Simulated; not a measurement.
Someone proposes this structure and relaxes it. H6S2Si2 (intended: SMILES S[SiH2][SiH2]S), torsions set: S1-Si2-Si3-S4 = -60 deg, H5-S1-Si2-Si3 = -60 deg, Si2-Si3-S4-H10 = -60 deg.

```xyz
10

S      1.4643     0.2998    -1.9987
Si    -0.1505    -0.6650    -0.9656
Si    -0.5948     0.4487     0.9180
S      1.1518     0.4613     2.1650
H      0.7410     1.5015    -2.1136
H      0.2342    -2.0452    -0.6355
H     -1.3458    -0.6760    -1.8217
H     -1.7001    -0.2121     1.6275
H     -0.9740     1.8309     0.5902
H      1.1740    -0.9440     2.2343
```
Charge 0, spin multiplicity 1.

### Question
Does this structure survive relaxation with B3LYP (VWN5)/def2-TZVP, restricted, and what comes out?

### Answer
After 13 energy evaluations the energy has fallen by 5.66 kcal/mol and the intended bonds are there. The end point (C2): minimum. The set torsions now read -64, -58, -58°.

Final geometry:
```xyz
10

S      1.4009     0.2962    -2.1980
Si    -0.1498    -0.6586    -1.0416
Si    -0.5996     0.4402     0.9937
S      1.0731     0.4244     2.3559
H      0.7838     1.4881    -2.2840
H      0.3800    -2.0190    -0.7824
H     -1.4081    -0.7838    -1.8233
H     -1.8111    -0.1536     1.6179
H     -0.8535     1.8810     0.7520
H      1.1843    -0.9149     2.4097
```

Another start of this set ends 0.78 kcal/mol lower at this level (same bonds; that end against this one: another conformation or arrangement; C1). Bonds are judged by distance (1.2 times the sum of covalent radii, 1.32 for bridging hydrogen, 1.5 where pieces are held stiffly; atoms across a flat four-ring of two O, N, S or halogen bridges, and doubly bridged s-block atoms, are not joined).
